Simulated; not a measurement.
Correlation energies from several functionals, in hartree. Species: O+ [He] 2s2 2p3; Mn [Ar] 3d5 4s2; Tc+ [Kr] 4d5 5s1; Rf4+ [Rn] 5f14. Calculated with a radial shooting solver on a logarithmic mesh with Libxc functionals: non-relativistic Kohn-Sham, exchange-only LDA, spin-polarised, spherical densities, point nucleus. Every spin shell is full or empty, so the densities are truly spherical. Functionals are evaluated on that one density, not self-consistently.

functional	O+	Mn	Tc+	Rf4+
PW92	-0.45793	-2.0491	-3.8775	-11.042
VWN5	-0.46057	-2.0591	-3.8955	-11.085
PZ	-0.45091	-2.0383	-3.8693	-11.056
Chachiyo	-0.44294	-2.0089	-3.8205	-10.934
PBE	-0.18677	-1.0388	-2.1136	-6.6505
PBEsol	-0.22537	-1.2018	-2.4050	-7.3962
P86	-0.20466	-1.1882	-2.3969	-7.4358
B95	-0.20679	-1.2305	-2.5538	-8.3538

Time and hardware: 4 timed runs behind this took 0.13 to 0.47 s of wall time each, on one thread (processor not recorded).
